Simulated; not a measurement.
The numbers below are computed, except where a source is named.
Species: Ra LXXX. Configuration: [He] 2s2 2p5.

Code: a radial shooting solver on a logarithmic mesh with Libxc functionals. Model: non-relativistic Kohn-Sham, TPSS, spin-polarised, spherical densities, point nucleus; open shells are filled with parallel spins first (spin-orbit coupling, left out, can overturn this in heavy ions); meta-GGA in the generalised Kohn-Sham scheme; relativity is left out, which matters for an element this heavy.

Energy parts (eV):
part                      energy
total                 -378332.47
kinetic                378322.07
electron-nucleus      -773123.65
Hartree                 20134.69
exchange-correlation    -3665.58

Orbitals (lengths in bohr, moments of r in powers of bohr):
| orbital | occ. | eigenvalue (eV) | <1/r> | <r^2> |
|---|---|---|---|---|
| 1s up | 1 | -99683.18 | 87.52 | 0.0003936 |
| 1s down | 1 | -99665.41 | 87.53 | 0.0003935 |
| 2s up | 1 | -23153.67 | 21.15 | 0.005822 |
| 2s down | 1 | -23126.31 | 21.13 | 0.005829 |
| 2p up | 3 | -22760.83 | 21.11 | 0.004257 |
| 2p down | 2 | -22727.45 | 21.10 | 0.004263 |

The highest occupied level is 2p down at -22727 eV. Virial ratio -V/T = 2.00003. Spin moment in Bohr magnetons: 1.

Run time: the calculation behind this took 0.05 s (wall time) on one thread (processor not recorded).
